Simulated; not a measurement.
Problem. Excited configurations of Po3+: one electron is placed in a higher orbital outside [Hg]. The ground configuration is [Hg] 6p1. Calculated with a radial shooting solver on a logarithmic mesh with Libxc functionals: Dirac Kohn-Sham, PBE, spin-unpolarised, spherical densities, finite nucleus; open shells fill j = l - 1/2 first; Fermi nuclear charge, rms radius 5.5628 fm. Excitation = E - E(ground); binding = E(ion) - E, where the ion is the core of charge +4; n* = 4/sqrt(2 binding) in atomic units, and the quantum defect is n - n*.

| outer orbital | excitation (eV) | binding (eV) | n* | quantum defect | eigenvalue (eV) | <r> (bohr) |
|---|---|---|---|---|---|---|
| 5f5/2 | 20.627 | 16.681 | 3.613 | 1.387 | -13.090 | 3.098 |
| 6d3/2 | 16.235 | 21.073 | 3.214 | 2.786 | -17.861 | 3.317 |
| 6f5/2 | 26.454 | 10.854 | 4.478 | 1.522 | -9.327 | 6.071 |
| 7s1/2 | 16.231 | 21.077 | 3.214 | 3.786 | -18.660 | 4.020 |
| 7f5/2 | 29.873 | 7.434 | 5.411 | 1.589 | -6.525 | 9.657 |

Estimate the row for 7d3/2.

Solution. excitation (eV) 25.064; binding (eV) 12.243; n* 4.217; quantum defect 2.783; eigenvalue (eV) -10.778; <r> (bohr) 6.180. The Delta-SCF ionisation energy is 37.308 eV (NIST Atomic Spectra Database: 36 eV, theoretical). Self-interaction in the functional shifts the binding energies and quantum defects, so they are the method's values and not measured ones. Spin polarisation and multiplet splitting are left out, so open shells lie too high by an amount that depends on their filling.

Beside tabulated values, note that spin-unpolarised runs miss the spin-polarisation part of the exchange energy of open shells.

Time and hardware: 8 timed runs behind this took 0.15 to 0.18 s of wall time each (median 0.17 s), on one thread (processor not recorded).
